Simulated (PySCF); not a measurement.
Positional isomers: azulene fluoro+boryl. Isolated molecules, 0 K electronic values unless said otherwise. One relaxed conformer stands for each flexible species; it need not be the lowest. Strings in code marks are SMILES.

Excitations are Tamm–Dancoff values on a coarser integration grid. The basis has no diffuse functions, so Rydberg states are missing or too high.

A: `Bc1ccc(F)c2cccc-2c1`
B: `Bc1ccc2c(F)ccccc1-2`
C: `Bc1cc(F)ccc2cccc1-2`

Rank these by brightest of the four lowest singlets (TDA) (lowest first), as TPSSh-D3(BJ)/def2-TZVP // B3LYP-D3(BJ)/def2-SVP (PySCF 2.14.0) gives it.

C (4.07 eV), A (4.72 eV), B (4.82 eV)
